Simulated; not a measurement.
# Two structures, one formula

Two relaxed structures of C2H3NSi, closed shell (PBE0-D4/def2-TZVP; forces vanish, vibrations not checked).

A:

| atom | x (Å) | y (Å) | z (Å) |
| --- | --- | --- | --- |
| C1 | -1.0242 | 1.2200 | -0.1338 |
| Si2 | 0.2583 | 1.0382 | 1.0245 |
| C3 | 1.2537 | -1.6808 | 0.0259 |
| N4 | 0.7854 | -0.6700 | 0.2982 |
| H5 | -1.3135 | 0.5378 | -0.9275 |
| H6 | -1.6366 | 2.1189 | -0.0891 |
| H7 | 1.6989 | -2.6211 | -0.2181 |

B:

```tsv
atom	x (Å)	y (Å)	z (Å)
C1	-0.3919	0.3259	-0.1121
Si2	0.1780	1.5777	1.1167
C3	0.3810	-0.7216	-0.3371
N4	1.1623	-1.5970	-0.6051
H5	-1.3385	0.3965	-0.6371
H6	1.4838	0.8405	1.4137
H7	1.2121	-2.4742	-0.1056
```

Basis: def2-TZVPP; cores frozen in the correlated methods. B3LYP uses VWN-RPA correlation.

Which structure is lower at CCSD(T), and by how much? (An estimate is asked for; the value comes from the calculation.)

Computed: B, by 0.201 eV (electronic energy, against the other). By their contacts, A is C₂H₃NSi ([CH][N][Si][CH2]) and B is C₂H₃NSi ([NH][C][CH][SiH]).

All methods give the same order:

```
   method  E(B) − E(A) (eV)
   PBE-D4            -0.455
r2SCAN-D4            -0.462
  PBE0-D4            -0.536
 B3LYP-D4            -0.418
  wB97M-V            -0.417
       HF            -0.529
      MP2            -0.138
     CCSD            -0.242
  CCSD(T)            -0.201
```

No T1 diagnostic of these runs exceeds 0.019. The restricted Hartree–Fock reference is unstable towards an unrestricted one at one or more of these structures.

Labels in which every atom is bracketed show which atoms are joined, not bond orders.

For scale, one of the runs: CCSD(T)/def2-TZVPP, 177 basis functions, launched by `dft run in.yaml --threads 2 --pin off --events-out ev --progress --plain --max-ram 4352MiB`. Time: 29 s of wall clock on 2 CPU threads of an Arm Neoverse V2; the host was shared. Peak host memory: 1.6 GiB.
